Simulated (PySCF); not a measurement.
Input for PySCF:
```python
from pyscf import gto, scf

mol = gto.M(
    atom='''
N     0.026347   -0.000992    0.293946
O     0.010462    1.102036   -0.126856
O    -0.033516   -1.101168   -0.130347
''',
    basis='aug-cc-pvdz',
    charge=0,
    spin=1,
    verbose=4,
    symmetry=True,
)

mf = scf.UHF(mol)
mf.kernel()
mf.analyze()
```

Task: What does this run give for the number of basis functions, total energy, dipole moment, nuclear repulsion energy, <S^2>, HOMO energy?

Result: 
```yaml
number_of_basis_functions: 69
total_energy: -204.068377 Ha
dipole_moment: 0.60 D
nuclear_repulsion_energy: 65.5670 Eh
"<S^2>": 0.768
HOMO energy: -13.35 eV
```

These values belong to the state on which the SCF converged, which isn't shown to be the lowest.
